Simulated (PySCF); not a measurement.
# [Dy(CN)3]− at several levels of theory

Computed with PySCF 2.14.0 (density fitting, no spin-orbit coupling) at the geometry relaxed with PBE0:

```xyz
7
[Dy(CN)3]− (singlet in the valence; each metal's 4f electrons, 10 of them, lie in its core potential, out of spins and levels)
Dy    0.0000    0.0000    0.0000
C     2.5889    0.0000    0.0000
N     3.7581    0.0000    0.0000
C    -1.2944    2.2420    0.0000
N    -1.8790    3.2546    0.0000
C    -1.2944   -2.2420    0.0000
N    -1.8790   -3.2546    0.0000
```

| level | basis | state | HOMO (eV) | gap (eV) | charge on Dy1 (e) | population of f-type functions on Dy1 (polarisation alone where 4f lies in the core) | dipole about the centre of mass (D) | largest force component (eV/Å) |
| --- | --- | --- | --- | --- | --- | --- | --- | --- |
| PBE0 | Dy lcecp-0-SVP with ECP56, C def2-SVP, N def2-SVP | singlet | – | – | 0.79 | 0.01 | 0.00 | 0.00 |
| CAM-B3LYP | the same | singlet | – | – | 0.74 | 0.01 | 0.00 | 0.57 |
| PBE0 | Dy lcecp-0-TZVP with ECP56, C def2-TZVP, N def2-TZVP | singlet | – | – | 1.26 | 0.01 | 0.00 | 0.89 |

In the lcecp rows the 4f levels are missing from HOMO and gap, and the state counts the valence alone.

Charges are Mulliken's, which hang on the basis. The relaxation used the grid (50, 194), these runs (75, 302) or, all-electron (x2c bases, spin-free X2C Hamiltonian), (99, 590).

Task: What does BLYP with Dy lcecp-0-SVP with ECP56, C def2-SVP, N def2-SVP give here?

Result: state singlet, charge on Dy1 (e) 0.52, population of f-type functions on Dy1 (polarisation alone where 4f lies in the core) 0.01, dipole about the centre of mass (D) 0.00, largest force component (eV/Å) 1.47. Time: 6.3 s on 2 threads of Arm Neoverse V1, with other jobs on the host, from an already converged density.

An lcecp potential fixes the number of 4f electrons, so in runs with it no electron can move into or out of that shell; real Dy(II) is rare or takes another configuration.
